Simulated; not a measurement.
Ta, configuration [Xe] 4f14 5d3 6s2.

All-electron calculation, Dirac Kohn-Sham, PBE, spin-unpolarised, spherical densities, finite nucleus; open shells fill j = l - 1/2 first; Fermi nuclear charge, rms radius 5.3507 fm. Program: a radial shooting solver on a logarithmic mesh with Libxc functionals.

Energy parts (hartree):
| part | energy |
|---|---|
| total | -15623.6387 |
| kinetic | 17531.1382 |
| electron-nucleus | -38961.7491 |
| Hartree | 6124.2911 |
| exchange-correlation | -317.3188 |

Orbitals (lengths in bohr, moments of r in powers of bohr):
orbital,occ.,eigenvalue (hartree),<r^2>,small-component weight
1s1/2,2,-2471.527,0.0004789,7.56e-02
2s1/2,2,-424.3594,0.007318,1.71e-02
2p1/2,2,-405.6328,0.005233,1.72e-02
2p3/2,4,-358.9562,0.006436,1.55e-02
3s1/2,2,-97.19616,0.04786,5.61e-03
3p1/2,2,-88.85574,0.04397,5.55e-03
3p3/2,4,-78.80717,0.05060,5.09e-03
3d3/2,4,-64.69791,0.03932,4.97e-03
3d5/2,6,-62.50912,0.04114,4.84e-03
4s1/2,2,-19.80228,0.2378,1.84e-03
4p1/2,2,-16.36071,0.2458,1.75e-03
4p3/2,4,-14.04717,0.2818,1.57e-03
4d3/2,4,-8.38633,0.3096,1.38e-03
4d5/2,6,-7.96130,0.3233,1.33e-03
4f5/2,6,-0.93035,0.5121,9.12e-04
4f7/2,8,-0.85754,0.5315,8.91e-04
5s1/2,2,-2.66095,1.366,3.97e-04
5p1/2,2,-1.66541,1.695,3.22e-04
5p3/2,4,-1.34477,2.010,2.74e-04
5d3/2,3,-0.13745,6.101,1.05e-04
5d5/2,0,-0.11645,6.810,9.59e-05
6s1/2,2,-0.19652,12.59,4.30e-05

The highest occupied level is 5d3/2 at -3.740 eV. For comparison, the ionisation energy in NIST's Atomic Spectra Database is 7.550 eV (measured). In exact Kohn-Sham theory the highest level is minus the ionisation energy, but local and semilocal functionals leave it too shallow, through self-interaction and a potential that decays too fast; potentials with the right tail come closer. The electron density at the nucleus is 1.313e+06 e/bohr^3.

Beside tabulated values, note that spin-unpolarised runs miss the spin-polarisation part of the exchange energy of open shells.

Run time: the calculation behind this took 0.24 s of wall time on one thread (processor not recorded).
